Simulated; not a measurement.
The numbers below are computed, except where a source is named.
All-electron atom: Re4+ in [Kr] 4d10 4f14 5s1 5p6 5d3 6d1 (not the ground configuration).

Level of theory: Dirac Kohn-Sham, AM05, spin-unpolarised, spherical densities, finite nucleus; open shells are shared between the two j in proportion to 2j + 1; Fermi nuclear charge, rms radius 5.3698 fm (a radial shooting solver on a logarithmic mesh with Libxc functionals).

Energy parts (hartree):
| part | energy |
|---|---|
| total | -16698.1116 |
| kinetic | 18868.5098 |
| electron-nucleus | -41627.7936 |
| Hartree | 6382.6890 |
| exchange-correlation | -321.5169 |

Orbitals (lengths in bohr, moments of r in powers of bohr; <r^-3> diverges for s and p1/2):
| orbital | occ. | eigenvalue (hartree) | <r^-3> | <r> |
|---|---|---|---|---|
| 1s1/2 | 2 | -2628.861 | - | 0.01805 |
| 2s1/2 | 2 | -457.3070 | - | 0.07563 |
| 2p1/2 | 2 | -437.8597 | - | 0.06249 |
| 2p3/2 | 4 | -385.0195 | 17090 | 0.07056 |
| 3s1/2 | 2 | -107.4634 | - | 0.1971 |
| 3p1/2 | 2 | -98.74867 | - | 0.1871 |
| 3p3/2 | 4 | -87.27501 | 3886 | 0.2020 |
| 3d3/2 | 4 | -72.57190 | 674.0 | 0.1765 |
| 3d5/2 | 6 | -70.07869 | 570.5 | 0.1811 |
| 4s1/2 | 2 | -24.06241 | - | 0.4407 |
| 4p1/2 | 2 | -20.42373 | - | 0.4451 |
| 4p3/2 | 4 | -17.74003 | 909.3 | 0.4787 |
| 4d3/2 | 4 | -11.74922 | 138.9 | 0.4933 |
| 4d5/2 | 6 | -11.25283 | 115.0 | 0.5046 |
| 4f5/2 | 6 | -3.69343 | 21.80 | 0.5698 |
| 4f7/2 | 8 | -3.60003 | 20.78 | 0.5780 |
| 5s1/2 | 1 | -5.13710 | - | 1.019 |
| 5p1/2 | 2 | -4.00223 | - | 1.102 |
| 5p3/2 | 4 | -3.56179 | 148.4 | 1.189 |
| 5d3/2 | 1.2 | -1.99313 | 15.00 | 1.496 |
| 5d5/2 | 1.8 | -1.94034 | 12.38 | 1.529 |
| 6d3/2 | 0.4 | -0.83005 | 2.981 | 3.589 |
| 6d5/2 | 0.6 | -0.81941 | 2.525 | 3.635 |

The highest occupied level is 6d5/2 at -22.297 eV. The density falls to 0.001 e/bohr^3 at r = 4.46 bohr. The electron density at the nucleus is 1.541e+06 e/bohr^3.

The run behind this took 0.24 s of wall time on one thread (processor not recorded).
